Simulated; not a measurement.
`C[CH2][In]([OH])[Cl]` + HCl → `[OH][In]([Cl])[Cl]` + `CC` at 500 K and 1 bar (ligand exchange at the In–C bond).

Gas-phase electronic energies from the program, PBE0-D4/def2-TZVP geometries. CBS: MP2 limit from def2 TZ/QZ plus the TZ coupled-cluster correction, frozen cores. This one scheme is used for every species. Elements past krypton have def2 core potentials. For In outer-core shells are correlated without core-valence functions, which leaves a few kJ/mol of doubt a bond. One conformer a species, not always the lowest.

```tsv
species	CCSD(T)/CBS energy (Eh)	H − E (kJ/mol)	S (J/(mol·K))
`C[CH2][In]([OH])[Cl]`	-804.55778	259.4	473.1
HCl	-460.38127	32.5	201.9
`[OH][In]([Cl])[Cl]`	-1185.26513	77.2	397.8
`CC`	-79.71954	220.5	259.9
```

H − E and S are ideal-gas, rigid-rotor, harmonic terms from PBE0-D4/def2-TZVP, for one conformer and one mirror image of each species. 1 Eh = 2625.50 kJ/mol, R = 8.31446 J/(mol·K).

Task: By hand: ΔE, ΔH, ΔS and ΔG.

Result: ΔE = (-1185.26513) + (-79.71954) − (-804.55778) − (-460.38127) = -0.04562 Eh = -119.8 kJ/mol. Δ(H − E) = 77.2 + 220.5 − 259.4 − 32.5 = 5.8, so ΔH = -114.0 kJ/mol. ΔS = 397.8 + 259.9 − 473.1 − 201.9 = -17.3 J/(mol·K). ΔG = -114.0 − 500 × (-17.3)/1000 = -105.3 kJ/mol.

Task: By hand: the equilibrium constant, and the temperature at which ΔG would vanish if ΔH and ΔS stayed fixed.

Result: log₁₀ K = −ΔG/(RT ln 10) = 11.0. ΔG = 0 at ΔH/ΔS = 6590 K, far beyond where these terms or the molecules hold.

ΔH outweighs TΔS. A doubt of 5 kJ/mol in ΔE shifts log₁₀ K by 0.5 here. Other conformers and mirror images would add mixing entropy, several J/(mol·K) or more a flexible species. Modes under 60 cm⁻¹, often nearly free rotors, make the harmonic entropy too high. These are equilibria of isolated gas molecules and say nothing of rates. Largest T1 diagnostic: 0.014 (customary marks: 0.02 for closed shells, 0.045 for open ones).

Wall times of runs on species here (2 to 11 atoms): PBE0-D4/def2-TZVP relaxation (4 runs), 0.65 s to 2.6 min each; PBE0-D4/def2-TZVP vibrational analysis (4 runs), 1.5 s to 3.3 min each. They ran on 2 to 4 threads of AMD EPYC 7B13 (where recorded). Some hosts were shared, and the program was a development build.
